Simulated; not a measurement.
The strontium ion Sr4+, configuration [Ar] 3d10 4s2 4p4.

Method: Dirac Kohn-Sham, PBE, spin-unpolarised, spherical densities, finite nucleus; open shells fill j = l - 1/2 first; Fermi nuclear charge, rms radius 4.224 fm; computed with a radial shooting solver on a logarithmic mesh with Libxc functionals.

Energy parts (hartree):
| part | energy |
|---|---|
| total | -3175.48192 |
| kinetic | 3271.22146 |
| electron-nucleus | -7604.75383 |
| Hartree | 1261.72974 |
| exchange-correlation | -103.67929 |

Orbitals (lengths in bohr, moments of r in powers of bohr):
\begin{tabular}{lrrr}
orbital & occ. & eigenvalue (hartree) & <1/r> \\ \hline
1s1/2 & 2 & -587.2383 & 39.00 \\
2s1/2 & 2 & -81.03337 & 8.781 \\
2p1/2 & 2 & -73.90755 & 8.752 \\
2p3/2 & 4 & -71.39297 & 8.412 \\
3s1/2 & 2 & -14.00810 & 2.937 \\
3p1/2 & 2 & -11.41892 & 2.828 \\
3p3/2 & 4 & -11.03266 & 2.746 \\
3d3/2 & 4 & -6.48815 & 2.526 \\
3d5/2 & 6 & -6.42056 & 2.505 \\
4s1/2 & 2 & -3.08793 & 1.039 \\
4p1/2 & 2 & -2.40633 & 0.9333 \\
4p3/2 & 2 & -2.35500 & 0.9141 \\
4d3/2 & 0 & -1.36284 & 0.6911 \\
4d5/2 & 0 & -1.35704 & 0.6877 \\
5s1/2 & 0 & -1.14467 & 0.4628 \\
\end{tabular}

The highest occupied level is 4p3/2 at -64.083 eV. For comparison, the ionisation energy in NIST's Atomic Spectra Database is 71 eV (semi-empirical). In exact Kohn-Sham theory the highest level is minus the ionisation energy, but local and semilocal functionals leave it too shallow, through self-interaction and a potential that decays too fast; potentials with the right tail come closer. The electron density at the nucleus is 6.099e+04 e/bohr^3. The density falls to 0.001 e/bohr^3 at r = 2.99 bohr. Summed over all electrons, <r^2> = 18.75 bohr^2, which gives a Langevin (diamagnetic) susceptibility term of -14.9 x 10^-6 cm^3/mol.

Beside tabulated values, note that spin-unpolarised runs miss the spin-polarisation part of the exchange energy of open shells.

Cost: the run behind this took 0.14 s (wall time) on one thread (processor not recorded).
